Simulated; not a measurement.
Kinetic energies: the exact non-interacting value of the Kohn-Sham orbitals and orbital-free approximations, in hartree. Species: In+ [Kr] 4d10 5s2; Rf3+ [Rn] 5f14 7s1; Ca [Ar] 4s2; Ir4+ [Xe] 4f14 5d5. Method: non-relativistic Kohn-Sham, exchange-only B88, spin-polarised, spherical densities, point nucleus; computed with a radial shooting solver on a logarithmic mesh with Libxc functionals. Every spin shell is full or empty, so the densities are truly spherical. Functionals are evaluated on that one density, not self-consistently.

functional          In+     Rf3+       Ca     Ir4+
exact           5740.02  34335.4  676.753  16803.1
Thomas-Fermi     5434.7    32883   629.72    16014
von Weizsacker   2401.0    11124   383.34   6030.7
TF + vW          7835.7    44007   1013.1    22045
TF + vW/9        5701.5    34119   672.32    16684
TF + vW/5        5914.9    35108   706.39    17220
LC94             5744.4    34350   677.28    16803
APBEK            5747.5    34355   678.08    16807
revAPBEK         5757.9    34396   680.20    16831
Perdew 92        5702.0    34122   672.40    16685
Thakkar          5708.0    34047   675.32    16671
Pearson          5687.4    34076   667.20    16657
LKT              6850.0    39289   865.58    19515
PG1              6612.4    38188   828.36    18918
DePristo-Kress   5735.2    34269   676.79    16767
Ernzerhof        5717.6    34182   675.83    16720

Timing: 4 timed runs behind this took 0.25 to 0.56 s of wall time each, on one thread (processor not recorded).
